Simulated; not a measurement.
Two isomers of C2H5AlS: A = `C=[C]([AlH2])S`, B = `[CH2]1C[S][AlH]1`.

Isolated molecules relaxed with PBE0-D4/def2-TZVP; ΔE leaves out vibrations. CBS: MP2 limit from def2 TZ/QZ plus the TZ coupled-cluster correction, frozen cores. Functionals use def2-TZVPP. B3LYP here is the variant with VWN-RPA as its local correlation; programs differ in this. One conformer a species, not always the lowest.

A:

```xyz
9

C    -0.381   -0.023   -1.501
C    -0.125   -0.379   -0.234
Al    0.428    0.999    1.017
S    -0.291   -2.057    0.257
H    -0.280    1.013   -1.809
H    -0.695   -0.723   -2.273
H     0.548    2.485    0.483
H     0.738    0.585    2.517
H     0.059   -1.900    1.543
```

B:

Z-matrix (Å, degrees):
```
C
S 1 1.864
Al 1 2.503 2 57.2
C 1 1.544 2 108.4 3 0.2
H 1 1.090 2 107.4 3 -121.6
H 1 1.090 2 107.4 3 122.1
H 3 1.583 2 133.9 1 179.9
H 4 1.092 1 112.2 2 -119.9
H 4 1.092 1 112.1 2 119.1
```

Question: Which isomer does CCSD(T)/CBS put lower? Give the gap. (Estimate.)

Answer: The calculation gave: B, by 37.9 kcal/mol.

Question: Give E(B) − E(A) in kcal/mol with MP2/def2-TZVPP, r2SCAN-D4, B3LYP, ωB97M-V, CCSD/def2-TZVPP, BLYP-D4, CCSD(T)/def2-SVP. (An estimate is asked.)

Answer: Computed: MP2/def2-TZVPP -40.0, r2SCAN-D4 -39.0, B3LYP -34.6, ωB97M-V -38.7, CCSD/def2-TZVPP -37.3, BLYP-D4 -32.0, CCSD(T)/def2-SVP -36.1. None reverses the order clearly.

Question: Does the order hold for the free energy at 298.15 K (harmonic terms from PBE0-D4)? (Estimate.)

Answer: The calculation gave: Yes: G(B) − G(A) = -32.0 kcal/mol, for one conformer each.

Largest T1 diagnostic: 0.012.

Leaving LDA and LC-ωPBE aside and taking each functional with its dispersion term where it has one, the values, not all of them listed here, spread over 10.3 kcal/mol, from PBE-QIDH to BLYP-D4. LDA lies −4.3 kcal/mol from PBE without D4. From BLYP to BHLYP (50 % exact exchange), in def2-TZVPP and without D4, E(B) − E(A) moves by −4.5 kcal/mol.

Wall times of runs on species here (9 atoms): BLYP-D4/def2-TZVPP single point (2 runs), 2.2 to 2.5 s each; LC-wPBE/def2-TZVPP single point (2 runs), 2.7 to 4.4 s each; r2SCAN-D4/def2-TZVPP single point (2 runs), 5.5 to 8 s each; B97M-V/def2-TZVPP single point (2 runs), 9.5 to 14 s each; PBE0-D4/def2-TZVP relaxation (2 runs), 23 to 27 s each; PBE0-D4/def2-TZVP vibrational analysis (2 runs), 2 to 3.3 min each. They ran on 2 threads of AMD EPYC 7R13 or Arm Neoverse V2. The hosts were shared with other jobs. The program was a development build.
